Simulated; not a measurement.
Species: Kr. Configuration: [Kr] (the NIST ground configuration).

Calculated with a radial shooting solver on a logarithmic mesh with Libxc functionals: scalar-relativistic Kohn-Sham, PBE, spin-unpolarised, spherical densities, finite nucleus; Fermi nuclear charge, rms radius 4.1884 fm.

Energy parts (hartree):
| part | energy |
|---|---|
| total | -2790.24145 |
| kinetic | 2854.01892 |
| electron-nucleus | -6729.93203 |
| Hartree | 1182.14341 |
| exchange-correlation | -96.47176 |

Orbitals (lengths in bohr, moments of r in powers of bohr; r(max) is where P^2 peaks; r(90%) holds 90 % of the orbital's charge):
orbital  occ.  eigenvalue (hartree)   r(max)     <r^2>  r(90%)
1s          2             -520.3102  0.02708  0.002318  0.0742
2s          2             -68.51706   0.1542   0.03971   0.284
2p          6             -60.58007   0.1234   0.03137   0.261
3s          2              -9.70053   0.4670    0.3233   0.788
3p          6              -7.17313   0.4632    0.3419   0.824
3d         10              -2.99146   0.4113    0.3809   0.910
4s          2              -0.84702    1.340     2.835    2.34
4p          6              -0.33984    1.553     4.462    3.01

The highest occupied level is 4p at -9.247 eV. Summed over all electrons, <r^2> = 39.22 bohr^2, which gives a Langevin (diamagnetic) susceptibility term of -31.1 x 10^-6 cm^3/mol. The electron density at the nucleus is 5.014e+04 e/bohr^3 (large components only). The density falls to 0.001 e/bohr^3 at r = 4.03 bohr.

Run time: the calculation behind this took 6.7 s (wall time) on one thread (processor not recorded).
